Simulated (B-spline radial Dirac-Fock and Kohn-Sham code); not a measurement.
These are calculated numbers from a radial atomic solver; the model is independent-particle rates on relativistic LDA orbitals of the hole state (multipoles up to L = 3, Coulomb Auger matrix elements, transition energies from Dirac-Fock). Free neutral atoms.

Q: Order these holes by fluorescence yield, smallest first.
A. Pu M5 (3d5/2)
B. Lr L2 (2p1/2)
C. Ir L3 (2p3/2)
D. La M5 (3d5/2)
E. Ga L2 (2p1/2)

A: D (0.000496), E (0.0126), A (0.0491), C (0.289), B (0.564).
